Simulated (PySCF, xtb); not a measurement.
C3H8BN, SMILES NB(C=C)C.

GFN2-xTB (xtb) at its own geometry gives an orbital gap of 4.46 eV and a dipole moment of 1.63 D.

Coordinates come from a B3LYP-D3(BJ)/def2-SVP optimisation. This is a generated structure with no PubChem entry under its InChIKey; it may be hypothetical. Other conformers were not sampled.

Q: What does PBE/def2-TZVP run with PySCF give? (An estimate is asked for; the answer gives what the named calculation found.)

A: gap 4.77 eV (levels -6.24 and -1.47 eV), dipole 1.33 D.
